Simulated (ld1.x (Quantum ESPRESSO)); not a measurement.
# Plane-wave convergence, TM semilocal potential for Ge

ld1.x (Quantum ESPRESSO) 7.5 input, shortened:

```
&input
   title='Ge', zed=32., rel=1, dft='REVPBE', iswitch=3,
   config='[Ar] 3d10 4s1.75 4p2.25 4f-2'
 /
 &inputp
   pseudotype=1, tm=.true., lloc=1,
   nlcc=.true., rcore=0.35
 /
4
3S  1  0   2.00   0.00  0.70  0.70  0.0
3D  3  2  10.00   0.00  0.80  0.80  0.0
4F  4  3  -2.00   0.25  0.80  0.80  0.0
3P  2  1   6.00   0.00  0.60  0.60  0.0
 &test
   configts(1)='3s2 3p6 3d10 4s1.75 4p2.25'
 /
```

Occupied shells without a wave of their own: 4p, 4s. They enter only through the test configuration that unscreens the potential, and ld1.x also counts them in the model core charge.

The pseudo-atom Hamiltonian at the reference potential is diagonalised in spherical Bessel functions j_l(qr) that vanish at 20 bohr, with q² up to the cutoff. All-electron valence levels (Ry): 3s -12.4227, 4s -0.8757, 3d -2.1836, 3p -8.5320, 4p -0.2963.

Q: How do the lowest levels (Ry) of each channel move with the cutoff, and are there ghosts?

A:

| cutoff (Ry) | s #1 | s #2 | d #1 | f #1 | f #2 | p #1 | p #2 | Σ f·Δε (mRy) |
| --- | --- | --- | --- | --- | --- | --- | --- | --- |
| 8 | -8.8206 | -0.4768 | 0.0551 | 0.1046 | 0.2261 | -1.8553 | -0.0311 | 70968.1 |
| 15 | -10.6770 | -0.6795 | 0.0537 | 0.1046 | 0.2261 | -3.7342 | -0.0867 | 55487.3 |
| 25 | -11.2050 | -0.7836 | 0.0510 | 0.1046 | 0.2261 | -5.6818 | -0.1559 | 42380.9 |
| 35 | -11.2256 | -0.7930 | 0.0454 | 0.1046 | 0.2261 | -7.0060 | -0.2121 | 34196.3 |
| 50 | -11.4818 | -0.8046 | 0.0076 | 0.1046 | 0.2261 | -7.9586 | -0.2605 | 27460.8 |
| 70 | -11.9139 | -0.8380 | -0.1562 | 0.1046 | 0.2261 | -8.4002 | -0.2878 | 22189.1 |
| 100 | -12.2780 | -0.8737 | -0.6178 | 0.1046 | 0.2261 | -8.4983 | -0.2959 | 16175.6 |
| 140 | -12.3753 | -0.8869 | -1.3860 | 0.1046 | 0.2261 | -8.5026 | -0.2962 | 8249.2 |
| 180 | -12.3785 | -0.8874 | -1.8733 | 0.1046 | 0.2261 | -8.5176 | -0.2967 | 3278.0 |
| 260 | -12.4105 | -0.8893 | -2.1616 | 0.1046 | 0.2261 | -8.5312 | -0.2974 | 245.0 |
| 400 | -12.4213 | -0.8905 | -2.1833 | 0.1046 | 0.2261 | -8.5319 | -0.2974 | 0.0 |

Result: no extra level below or beside the all-electron valence levels (s, d, f, p tested); the semilocal form is local in each channel, so this says nothing of the separable form that plane-wave codes build from it; 10 mRy is reached at over 300 Ry and 1 mRy at over 300 Ry.

ld1.x takes every shell without a wave as core, so the model core holds the 4p, 4s electrons as well and exchange and correlation see them twice. This cancels in the reference configuration, but the file is broken for other ones, and its errors say nothing about a proper core correction. Its largest configuration-test error is -1838 meV.

Run time: the calculation behind this needed 4 s on one thread (processor not recorded).
